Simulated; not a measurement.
Computed with an electronic-structure code on PBE0-D4/def2-TZVP structures; ΔE is electronic, products minus reactants. CCSD(T)/CBS is the MP2 limit (def2-TZVPP, def2-QZVPP) plus CCSD(T) − MP2 in def2-TZVPP, frozen cores. Functionals use def2-TZVPP. For Se outer-core shells are correlated without core-valence functions, which leaves a few kJ/mol of doubt a bond. Scalar relativity is left out up to krypton. One conformer a species, not always the lowest.

Reaction (redistribution): `[NH2][Al]([NH2])[NH2]` + `N=C(O)[SiH2][SeH]` → `N=[C](O)[Al]([NH2])[NH2]` + `N[SiH2][SeH]`

`[NH2][Al]([NH2])[NH2]`:

Z-matrix (Å, degrees):
```
N
Al 1 1.771
H 1 1.006 2 125.0
H 1 1.006 2 125.0 3 -180.0
N 2 1.771 1 120.0 3 -167.0
N 2 1.771 1 120.0 3 12.9
H 5 1.006 2 125.0 1 -167.1
H 5 1.006 2 125.0 1 12.9
H 6 1.006 2 125.0 1 -167.0
H 6 1.006 2 125.0 1 12.9
```

`N=C(O)[SiH2][SeH]`:

Cartesian coordinates in Å:
```
N -1.207 -1.214 0.205
C -0.385 -0.527 -0.466
O -0.477 -0.166 -1.766
Si 1.148 0.155 0.422
Se 0.804 2.322 1.019
H -2.026 -1.511 -0.333
H -1.307 -0.494 -2.139
H 1.402 -0.707 1.595
H 2.306 0.191 -0.503
H -0.259 1.952 1.964
```

`N=[C](O)[Al]([NH2])[NH2]`:

```xyz
12

N    -1.226   -0.196   -1.774
C    -0.908    0.491   -0.756
O    -1.448    1.691   -0.411
Al    0.497   -0.261    0.422
N     1.158   -1.821   -0.053
N     1.001    0.647    1.848
H    -1.957    0.237   -2.351
H    -2.117    1.944   -1.065
H     0.830   -2.289   -0.882
H     1.869   -2.360    0.409
H     1.699    0.379    2.520
H     0.602    1.538    2.094
```

`N[SiH2][SeH]`:

Z-matrix (Å, degrees):
```
Si
Se 1 2.293
N 1 1.711 2 117.9
H 1 1.482 2 101.7 3 -119.9
H 1 1.482 2 109.2 3 121.1
H 2 1.469 1 93.5 3 -67.4
H 3 1.008 1 119.2 2 85.2
H 3 1.008 1 120.2 2 -57.6
```

Is it downhill or uphill in electronic energy at CCSD(T)/CBS, and by how much? (An estimate is asked.)

The program gave: Uphill: ΔE = +0.10 eV.

What do these levels give: r2SCAN-D4, PBE0-D4, MP2/def2-TZVPP, CCSD(T)/def2-TZVPP, SCS-MP2/def2-QZVPP, HF/CBS(def2)? (Estimate.)

Computed: r2SCAN-D4 0.08, PBE0-D4 0.07, MP2/def2-TZVPP 0.10, CCSD(T)/def2-TZVPP 0.09, SCS-MP2/def2-QZVPP 0.11, HF/CBS(def2) 0.09 eV.

Largest T1 diagnostic among the species: 0.013.

Wall times of runs on species here (8 to 12 atoms): PBE0-D4/def2-TZVPP single point (4 runs), 1.6 to 4.3 s each; r2SCAN-D4/def2-TZVPP single point (4 runs), 2.9 to 6.5 s each; MP2/def2-QZVPP single point (4 runs), 11 to 34 s each; PBE0-D4/def2-TZVP relaxation (4 runs), 12 to 92 s each; PBE0-D4/def2-TZVP vibrational analysis (3 runs), 72 s to 3.6 min each; CCSD(T)/def2-TZVPP single point (4 runs), 47 s to 5.5 min each. They ran on 2 to 4 threads of Arm Neoverse V1 (where recorded). Some hosts were shared with other jobs. The program was a development build.
